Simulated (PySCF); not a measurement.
## Electron correlation in Np⁸⁰⁺ (neptunium, charge +80)

Starting occupation: [Ne] 3s2 3p1, 3p3/2 with m_j = +3/2. Calculation: PySCF 2.14, in an even-tempered Gaussian basis (17 s from 33 bohr⁻², ratio 2.4; 15 p from 43 bohr⁻², ratio 2.4; 4 d from 140 bohr⁻², ratio 2.6; 4 f from 210 bohr⁻², ratio 2.6); X2C-1e with screened-nucleus spin-orbit coupling, Gaussian nucleus. Frozen: 1s2; 11 electrons correlated; the 50 highest virtual spinors left out.

MP2 pair energies summed by pair of shells (mhartree):

```
       pair   energy  share (%)
2p1/2-2p3/2  -107.75       18.8
2p3/2-2p3/2   -98.26       17.1
3s1/2-3s1/2   -94.92       16.6
2p3/2-3s1/2   -48.33        8.4
2p3/2-2s1/2   -46.29        8.1
3p3/2-3s1/2   -45.58        8.0
2p1/2-2s1/2   -28.24        4.9
2p1/2-2p1/2   -27.28        4.8
2p1/2-3s1/2   -20.13        3.5
2p3/2-3p3/2   -18.36        3.2
2s1/2-2s1/2   -13.68        2.4
2s1/2-3s1/2   -10.72        1.9
2p1/2-3p3/2    -8.86        1.5
2s1/2-3p3/2    -4.75        0.8
```

Total MP2 correlation energy: -573.16 mhartree.

At this charge the one-electron X2C treatment keeps the bare 1/r₁₂, with no two-electron picture change or Breit term. The effect here is smaller than on the frozen 1s shell.
